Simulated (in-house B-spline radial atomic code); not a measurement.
The outermost shell (largest non-relativistic mean radius) with and without relativity; Dirac values are averaged over j. Computed with an all-electron radial atomic-structure program (B-spline basis): non-relativistic Hartree-Fock and Dirac-Hartree-Fock, averages of the configuration (point nuclei without relativity, finite nuclei with it).

| ion | configuration | outermost shell | radius non-relativistic (bohr) | radius Dirac (bohr) | radius change (%) | level non-relativistic (eV) | level Dirac (eV) | spin-orbit splitting (eV) |
| --- | --- | --- | --- | --- | --- | --- | --- | --- |
| P+ | [Ne] 3s2 3p2 | 3p | 2.1466 | 2.1463 | -0.013099 | -18.917 | -18.904 | 0.064047 |
| Ge+ | [Ar] 3d10 4s2 4p1 | 4p | 2.591 | 2.5826 | -0.32401 | -15.361 | -15.355 | 0.21783 |
| As+ | [Ar] 3d10 4s2 4p2 | ? | ? | ? | ? | ? | ? | ? |
| Ru+ | [Kr] 4d7 | ? | ? | ? | ? | ? | ? | ? |
| Ir+ | [Xe] 4f14 5d7 6s1 | 6s | 3.1837 | 2.828 | -11.174 | -13.721 | -15.934 | - |
| Bi+ | [Xe] 4f14 5d10 6s2 6p2 | 6p | 2.9073 | 2.8111 | -3.3081 | -14.879 | -15.128 | 2.3384 |
| Es+ | [Rn] 5f11 7s1 | 7s | 4.4328 | 3.7483 | -15.441 | -9.627 | -11.468 | - |
| Bh+ | [Rn] 5f14 6d4 7s2 | 7s | 3.4868 | 2.7757 | -20.394 | -12.774 | -17.138 | - |

Fill in the row of As+.

outermost shell: 4p; radius non-relativistic (bohr): 2.339; radius Dirac (bohr): 2.3308; radius change (%): -0.35189; level non-relativistic (eV): -17.684; level Dirac (eV): -17.682; spin-orbit splitting (eV): 0.32186.

Fill in the row of Ru+.

outermost shell: 4d; radius non-relativistic (bohr): 1.6015; radius Dirac (bohr): 1.6186; radius change (%): 1.0722; level non-relativistic (eV): -18.130; level Dirac (eV): -17.804; spin-orbit splitting (eV): 0.35495.

Cost: 16 timed runs behind this took 0.04 to 3.4 s of wall time each (median 0.49 s), on one thread (processor not recorded).
